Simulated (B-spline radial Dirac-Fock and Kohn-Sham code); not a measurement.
X-ray scattering factor of Fm³⁺

System: the Fm³⁺ ion, 1s2 2s2 2p6 3s2 3p6 3d10 4s2 4p6 4d10 4f14 5s2 5p6 5d10 5f10 6s2 6p6 6d1 (an excited configuration).

Input file task.json (cfg lists n, l and occupation; rrms is the nuclear radius in fm):

```json
{"items": [{
  "Z": 100,
  "q": 3,
  "cfg": [[1, 0, 2], [2, 0, 2], [2, 1, 6], [3, 0, 2], [3, 1, 6], [3, 2, 10], [4, 0, 2], [4, 1, 6], [4, 2, 10], [4, 3, 14], [5, 0, 2], [5, 1, 6], [5, 2, 10], [5, 3, 10], [6, 0, 2], [6, 1, 6], [6, 2, 1]],
  "A": 257,
  "rrms": 5.8852,
  "do": ["scatter"],
  "s": [0.0, 0.05, 0.1, 0.15, 0.2, 0.25, 0.3, 0.35, 0.4, 0.45, 0.5, 0.6, 0.7, 0.8, 0.9, 1.0, 1.1, 1.2, 1.4, 1.6, 1.8, 2.0, 2.5, 3.0, 3.5, 4.0, 5.0, 6.0],
  "pz": [0, 0.1, 0.2, 0.3, 0.4, 0.5, 0.6, 0.8, 1.0, 1.2, 1.4, 1.6, 1.8, 2.0, 2.5, 3.0, 4.0, 5.0, 7.0, 10.0, 15.0, 20.0, 30.0, 40.0, 60.0, 100.0],
  "hv_scatter": [2000, 5000, 8047.8, 10000, 17479.3, 50000, 100000, 500000]
}]}
```

Command: `python xray_run.py task.json out`

Method: relativistic Hartree-Fock (Dirac-Fock) wave functions, averaged over the configuration. Computed with an atomic code on a B-spline grid. f₀ is the Fourier transform of the spherical electron density, S the Waller-Hartree incoherent function, and s = sin θ/λ. The electron scattering factor follows from the Mott-Bethe formula f_e = 0.023934 Å⁻¹·(Z − f₀)/s².

```
s (Å⁻¹)      f₀       S  f_e (Å)
      0  97.000   0.000        –
   0.05  96.080   0.984   37.529
    0.1  93.497   3.495   15.565
   0.15  89.694   6.650   10.963
    0.2  85.195   9.815    8.858
   0.25  80.457  12.773    7.484
    0.3  75.800  15.543    6.436
   0.35  71.413  18.179    5.585
    0.4  67.382  20.692    4.879
   0.45  63.724  23.068    4.288
    0.5  60.416  25.302    3.790
    0.6  54.696  29.414    3.012
    0.7  49.915  33.185    2.446
    0.8  45.844  36.685    2.025
    0.9  42.332  39.931    1.704
      1  39.269  42.953    1.454
    1.1  36.563  45.770    1.255
    1.2  34.135  48.373    1.095
    1.4  29.880  52.881    0.856
    1.6  26.210  56.519    0.690
    1.8  23.042  59.547    0.568
      2  20.387  62.215    0.476
    2.5  15.880  68.038    0.322
      3  13.448  72.944    0.230
    3.5  11.774  76.866    0.172
      4  10.245  79.865    0.134
      5   7.572  84.033    0.088
      6   5.882  86.886    0.063
```

f₀ starts at the number of electrons, 97, and has fallen to half at s ≈ 0.73 Å⁻¹. The sum of ⟨r²⟩ over the electrons is 50.80 bohr². For an ion f_e diverges as s goes to zero, because of the net charge.
